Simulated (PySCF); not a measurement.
H$_{7}$NSi$_{2}$, charge +1, doublet, geometry from GFN2-xTB (a state made from the parent by changing its charge; the spin is typed, not shown lowest); PySCF with TPSS/6-31G.

A correct input:

PySCF was given this input:
```python
from pyscf import gto, scf, dft

mol = gto.M(
    atom='''
Si    1.578387   -0.219267    0.331309
N    -0.035482   -0.414052   -0.336083
Si   -1.559366    0.441227   -0.151145
H     2.431570   -0.151170   -0.870616
H     1.535309    0.948649    1.193710
H     1.827076   -1.524122    0.976743
H    -0.102774   -1.199293   -0.973455
H    -2.498376   -0.628416    0.237833
H    -1.886195    0.834239   -1.536715
H    -1.324527    1.511030    0.802789
''',
    basis='6-31g',
    charge=1,
    spin=1,
    verbose=4,
)

mf = dft.UKS(mol)
mf.xc = 'tpss'
mf.kernel()
```

It converges to -637.58311 Eh.

Edit:
```diff
 mf = dft.UKS(mol)
-mf.xc = 'tpss'
+mf.xc = 'tpss,'
 mf.kernel()
```

Question: What happens when this is run?

Answer: A comma was put behind the name, which keeps the exchange part alone. The run ends without an error, but with the wrong result: -636.14634 Eh against -637.58311 Eh for the correct input (901.6 kcal/mol). Signs: functional in use tpss, in place of tpss; <S^2> 0.76 in place of 0.75.

Edit:
```diff
 mf = dft.UKS(mol)
-mf.xc = 'tpss'
+mf.xc = ',tpss'
 mf.kernel()
```

Question: Predict the outcome of the edited job.

Answer: A comma was put ahead of the name, which keeps the correlation part alone. The run ends without an error, but with the wrong result: -588.66725 Eh against -637.58311 Eh for the correct input (48.92 Eh). Signs: functional in use ,tpss in place of tpss.
